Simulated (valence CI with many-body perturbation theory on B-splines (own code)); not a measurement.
Sensitivity of CI+MBPT for Sg34+

Computed by configuration interaction combined with many-body perturbation theory (CI+MBPT): four valence electrons over a frozen Dirac-Fock core [Xe] 4f14, radial functions for each j: 6 s, 6 p, 5 d, 5 f, 1 g, with the one-electron correlation potential Σ1, the two-electron term Σ2, the three-electron term Σ3, Breit, model QED; selected CI, second order for the rest, scaled by the run's own slope (own B-spline code, finite nucleus).

The last digits are not significant, and no measured levels were compared; by estimate large intervals hold to a few tenths of a per cent, small ones and those within an open d or f shell to about a per cent. Only levels of the ground parity were solved; by the run's estimate the other parity begins above the list, which can be wrong where configurations are misplaced.

The reference run has the lowest level (5d3/2^4) J=0 and an ionisation energy of 1143.69 eV. Its largest variational space holds 8379 state functions.

Levels are named by their leading jj configuration (3d3/2^4 stands for four electrons in 3d with j = 3/2), which in mixed levels can hold well under half, so a name can repeat and another be missing. Letters in brackets count levels of one name in rising energy.

| Level | Reference (cm⁻¹) | Shift (cm⁻¹) |
| --- | --- | --- |
| (5d3/2^3 5d5/2) J=1 | 203970 | -1328 |
| (5d3/2^3 5d5/2) J=4 | 235222 | -1859 |
| (5d3/2^3 5d5/2) J=2 | 240937 | -854 |
| (5d3/2^3 5d5/2) J=3 | 248160 | -1185 |
| (5d3/2^2 5d5/2^2) J=2 [a] | 429085 | -1822 |
| (5d3/2^2 5d5/2^2) J=0 [a] | 429751 | -1050 |
| (5d3/2^2 5d5/2^2) J=4 [a] | 438770 | -2696 |
| (5d3/2^2 5d5/2^2) J=3 [a] | 441034 | -2281 |
| (5d3/2^2 5d5/2^2) J=5 | 452561 | -3302 |
| (5d3/2^2 5d5/2^2) J=1 | 461980 | -910 |
| (5d3/2^2 5d5/2^2) J=6 | 461983 | -3889 |
| (5d3/2^2 5d5/2^2) J=3 [b] | 469184 | -1431 |

The ionisation energy moves by -0.32 eV.

Question: Which of these changes was made?
A. natural orbitals for correlation on → off
B. hole-hole ladder in Σ2 on → off
C. correlating orbitals by l 3 3 3 3 1 → 1 6 3 1 1

Answer: B. hole-hole ladder in Σ2 on → off.

Timing: 4 timed runs behind this took 47 to 52 s of wall time each, on one thread of Arm Neoverse V2. The hosts were shared, so the times are rough.
